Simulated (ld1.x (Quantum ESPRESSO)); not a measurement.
# PBE TM dataset for francium, scalar-relativistic all-electron reference.

Input for ld1.x (Quantum ESPRESSO) 7.5:

```
&input
   title='Fr', zed=87., rel=1, dft='PBE', iswitch=3,
   config='[Rn] 5f-2 6d-2 7s1 7p0',
   nld=4, rlderiv=3.20, eminld=-4.0, emaxld=5.0, deld=0.02
 /
 &inputp
   pseudotype=2, tm=.true., lloc=0,
   nlcc=.false.,
   file_pseudopw='Fr.UPF', file_wfcaegen='ae.wfc', file_wfcncgen='nc.wfc', file_beta='beta', file_chi='chi'
 /
4
6P  2  1   6.00   0.00  2.80  2.80  0.0
6D  3  2  -2.00   0.05  2.85  2.85  0.0
5F  4  3  -2.00   0.05  2.95  2.95  0.0
6S  1  0   2.00   0.00  1.75  1.75  0.0
 &test
   configts(1)='6s2 6p6 7s1 7p0'
 /
```

Command:

```bash
ld1.x < Fr.in > Fr.out
```

Resulting log (shortened: banner, matrices, multipoles, cross overlaps and the repeated all-electron block are left out):

```
[... start of the log left out ...]
     s(5S/5S) =  1.000000  <r> =   0.7497  <r2> =    0.6284  r(max) =   0.7023
     s(5P/5P) =  1.000000  <r> =   0.8475  <r2> =    0.8070  r(max) =   0.7859
     s(4D/4D) =  1.000000  <r> =   0.3914  <r2> =    0.1764  r(max) =   0.3576
     s(6S/6S) =  1.000000  <r> =   1.7622  <r2> =    3.4830  r(max) =   1.5826
     s(5D/5D) =  1.000000  <r> =   1.0341  <r2> =    1.2213  r(max) =   0.9018
     s(4F/4F) =  1.000000  <r> =   0.3972  <r2> =    0.1863  r(max) =   0.3156
     s(6P/6P) =  1.000000  <r> =   2.2592  <r2> =    5.7989  r(max) =   1.9330
     s(7S/7S) =  1.000000  <r> =   5.5138  <r2> =   34.7146  r(max) =   4.5795
     s(7P/7P) =  1.000000  <r> =   8.5605  <r2> =   84.0923  r(max) =   7.0048

     ------------------------ End of All-electron run ------------------------

     --------------------- Generating NC pseudopotential ---------------------

      Generating local pot.: lloc=0, matching radius rcloc =   1.7500

      Wfc   6P  rcut= 2.813  Using Troullier-Martins method

      Wfc   6D  rcut= 2.884  Using Troullier-Martins method

      Wfc   5F  rcut= 2.957  Using Troullier-Martins method

       Warning: n=2, l=0 expected 1 nodes, found 0
       Setting wfc to zero for this iteration
       (This warning will only be printed once per wavefunction)

     ------------------- End of pseudopotential generation -------------------

     Computing logarithmic derivative in   3.20708

 %%%%%%%%%%%%%%%%%%%%%%%%%%%%%%%%%%%%%%%%%%%%%%%%%%%%%%%%%%%%%%%%%%%%%%%%%%%%%%
     Error in routine run_pseudo (1):
     Errors in PS-KS equation
 %%%%%%%%%%%%%%%%%%%%%%%%%%%%%%%%%%%%%%%%%%%%%%%%%%%%%%%%%%%%%%%%%%%%%%%%%%%%%%

     stopping ...
```

The run stopped because the pseudo-atom solver did not find the valence states with the expected number of nodes, which is the usual sign of a ghost state.

The run took about 1.1 s on one core of a shared server CPU.
